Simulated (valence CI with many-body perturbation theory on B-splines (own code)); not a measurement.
## Energy levels of Bk92+

Computed by configuration interaction combined with many-body perturbation theory (CI+MBPT): three valence electrons over a frozen Dirac-Fock core [He], a basis of 9 s, 9 p, 8 d, 6 f, 3 g, 1 h functions for each j, with the one-electron correlation potential Σ1, the two-electron term Σ2, the three-electron term Σ3, Breit, model QED; selected CI, second order for the rest, scaled by the run's own slope (own B-spline code, finite nucleus).

No measured spectrum was set against this ion. As an estimate, large intervals hold to a few tenths of a per cent, small ones and those within an open d or f shell to about a per cent.

Levels 1 to 43 of 43, with energies above the lowest level, (2s^2 2p1/2) J=1/2. "Leading %" is the weight of the configuration and term that name the level; weights of strongly mixed levels are sums over their largest components and can fall short, so below about 35 % the name and the second component can differ from the true leading terms, or belong to a minority configuration. In the jj column 3d3/2^4 stands for four electrons in 3d with j = 3/2. Lifetimes count E1, E2, E3, M1 and M2 decay at the calculated energies, and are blank where another channel may lead or the interval is too uncertain; long ones can be off by a factor of two.

| No. | Configuration | Term | J | E (eV) | Leading % | Second component | g | Lifetime | Leading jj |
| --- | --- | --- | --- | --- | --- | --- | --- | --- | --- |
| 1 | 2s²2p | ²P° | 1/2 | 0 | 100 |  | 0.569 |  | 2s^2 2p1/2 (100 %) |
| 2 | 2s2p² | ⁴P | 1/2 | 447 | 46 | 33 % 2s2p² ²S | 1.936 | 18.4 ps | 2s 2p1/2^2 (100 %) |
| 3 | 2s²2p | ²P° | 3/2 | 5319 | 99 |  | 1.269 | 610 fs | 2s^2 2p3/2 (99 %) |
| 4 | 2s2p² | ⁴P | 3/2 | 5635 | 89 | 8 % 2s2p² ²D | 1.581 | 355 fs | 2s 2p1/2 2p3/2 (100 %) |
| 5 | 2s2p² | ²D | 5/2 | 5677 | 65 | 35 % 2s2p² ⁴P | 1.262 | 30.7 ps | 2s 2p1/2 2p3/2 (100 %) |
| 6 | 2s2p² | ²D | 3/2 | 5793 | 60 | 39 % 2s2p² ²P | 0.949 | 4.68 fs | 2s 2p1/2 2p3/2 (100 %) |
| 7 | 2s2p² | ²P | 1/2 | 5794 | 67 | 33 % 2s2p² ⁴P | 1.276 | 4.46 fs | 2s 2p1/2 2p3/2 (100 %) |
| 8 | 2p³ | ²P° | 3/2 | 6247 | 49 | 27 % 2p³ ²D° | 1.274 | 6.23 fs | 2p1/2^2 2p3/2 (99 %) |
| 9 | 2s2p² | ⁴P | 5/2 | 10974 | 65 | 35 % 2s2p² ²D | 1.392 | 19.1 fs | 2s 2p3/2^2 (100 %) |
| 10 | 2s2p² | ²S | 1/2 | 11136 | 67 | 21 % 2s2p² ⁴P | 1.894 | 5.79 fs | 2s 2p3/2^2 (100 %) |
| 11 | 2s2p² | ²P | 3/2 | 11137 | 57 | 33 % 2s2p² ²D | 1.141 | 3.01 fs | 2s 2p3/2^2 (100 %) |
| 12 | 2p³ | ⁴S° | 3/2 | 11489 | 56 | 44 % 2p³ ²D° | 1.409 | 3.06 fs | 2p1/2 2p3/2^2 (100 %) |
| 13 | 2p³ | ²D° | 5/2 | 11508 | 100 |  | 1.129 | 3.14 fs | 2p1/2 2p3/2^2 (100 %) |
| 14 | 2p³ | ²P° | 1/2 | 11598 | 100 |  | 0.569 | 2.96 fs | 2p1/2 2p3/2^2 (100 %) |
| 15 | 2p³ | ²P° | 3/2 | 16877 | 50 | 28 % 2p³ ²D° | 1.264 | 2.04 fs | 2p3/2^3 (100 %) |
| 16 | 2s²3s | ²S | 1/2 | 20698 | 98 |  | 1.962 | 817 as | 2s^2 3s (98 %) |
| 17 | 2s²3p | ²P° | 1/2 | 20838 | 97 |  | 0.634 | 21.3 fs | 2s^2 3p1/2 (97 %) |
| 18 | 2s2p3s | ⁴P° | 1/2 | 20997 | 86 | 13 % 2s2p3s ²P° | 2.342 | 902 as | 2s 2p1/2 3s (99 %) |
| 19 | 2s2p3s | ⁴P° | 3/2 | 21030 | 57 | 43 % 2s2p3s ²P° | 1.484 | 827 as | 2s 2p1/2 3s (100 %) |
| 20 | 2s2p3s | ²P° | 1/2 | 21084 | 96 |  | 0.617 | 975 as | 2s 2p1/2 3s (99 %) |
| 21 | 2s2p3p | ⁴D | 1/2 | 21113 | 72 | 22 % 2s2p3p ²P | 0.224 | 1.37 fs | 2s 2p1/2 3p1/2 (100 %) |
| 22 | 2s2p3p | ⁴D | 3/2 | 21146 | 38 | 36 % 2s2p3p ²D | 1.039 | 550 as | 2s 2p1/2 3p1/2 (100 %) |
| 23 | 2s2p3p | ⁴P | 1/2 | 21227 | 44 | 32 % 2s2p3p ²S | 1.854 | 937 as | 2s 2p1/2 3p1/2 (99 %) |
| 24 | 2p²3s | ⁴P | 1/2 | 21517 | 44 | 32 % 2p²3s ²S | 1.965 | 1.00 fs | 2p1/2^2 3s (98 %) |
| 25 | 2p²3p | ²P° | 1/2 | 21622 | 47 | 37 % 2p²3p ⁴D° | 0.625 | 356 as | 2p1/2^2 3p1/2 (98 %) |
| 26 | 2s²3p | ²P° | 3/2 | 22410 | 99 |  | 1.305 | 15.4 fs | 2s^2 3p3/2 (99 %) |
| 27 | 2s²3d | ²D | 3/2 | 22487 | 98 |  | 0.772 | 166 as | 2s^2 3d3/2 (98 %) |
| 28 | 2s2p3p | ⁴P | 3/2 | 22707 | 32 | 26 % 2s2p3p ⁴D | 1.374 | 2.31 fs | 2s 2p1/2 3p3/2 (100 %) |
| 29 | 2s2p3p | ²D | 5/2 | 22742 | 43 | 40 % 2s2p3p ⁴D | 1.280 | 10.6 fs | 2s 2p1/2 3p3/2 (99 %) |
| 30 | 2s2p3p | ²D | 3/2 | 22752 | 42 | 26 % 2s2p3p ²P | 1.219 | 1.06 fs | 2s 2p1/2 3p3/2 (100 %) |
| 31 | 2s2p3p | ²P | 1/2 | 22756 | 45 | 21 % 2s2p3p ²S | 1.344 | 640 as | 2s 2p1/2 3p3/2 (100 %) |
| 32 | 2s2p3d | ⁴F° | 3/2 | 22771 | 66 | 14 % 2s2p3d ²D° | 0.580 | 611 as | 2s 2p1/2 3d3/2 (100 %) |
| 33 | 2s2p3d | ²F° | 5/2 | 22808 | 38 | 36 % 2s2p3d ⁴F° | 0.965 | 1.10 fs | 2s 2p1/2 3d3/2 (100 %) |
| 34 | 2s2p3d | ²P° | 3/2 | 22828 | 30 | 26 % 2s2p3d ²D° | 1.095 | 145 as | 2s 2p1/2 3d3/2 (100 %) |
| 35 | 2s2p3d | ⁴D° | 1/2 | 22833 | 51 | 43 % 2s2p3d ²P° | 0.453 | 136 as | 2s 2p1/2 3d3/2 (100 %) |
| 36 | 2s²3d | ²D | 5/2 | 22862 | 98 |  | 1.175 | 205 as | 2s^2 3d5/2 (98 %) |
| 37 | 2s2p3d | ⁴P° | 5/2 | 23151 | 32 | 31 % 2s2p3d ⁴D° | 1.282 | 204 as | 2s 2p1/2 3d5/2 (100 %) |
| 38 | 2s2p3d | ²F° | 7/2 | 23187 | 43 | 34 % 2s2p3d ⁴F° | 1.194 | 206 as | 2s 2p1/2 3d5/2 (100 %) |
| 39 | 2s2p3d | ²D° | 3/2 | 23190 | 18 | 16 % 2s2p3d ²P° | 1.201 | 308 as | 2s 2p1/2 3d5/2 (58 %) |
| 40 | 2s2p3d | ²F° | 5/2 | 23201 | 43 | 28 % 2s2p3d ²D° | 1.069 | 205 as | 2s 2p1/2 3d5/2 (100 %) |
| 41 | 2p²3p | ²P° | 3/2 | 23230 | 19 | 12 % 2s2p3d ²D° | 1.242 | 374 as | 2p1/2^2 3p3/2 (58 %) |
| 42 | 2p²3d | ²D | 3/2 | 23273 | 44 | 31 % 2p²3d ⁴F | 0.770 | 1.05 fs | 2p1/2^2 3d3/2 (99 %) |
| 43 | 2p²3d | ²D | 5/2 | 23656 | 38 | 17 % 2p²3d ⁴D | 1.174 | 206 as | 2p1/2^2 3d5/2 (99 %) |

The ionisation energy to 2s² ¹S0 of the next ion comes out as 36143 eV (NIST: 36200 ± 400 eV (theoretical)). All 43 levels together are meant to be complete up to 23666 eV.

Timing: the calculation behind this needed 11 s on one thread of Arm Neoverse V1. The host was shared with other jobs.
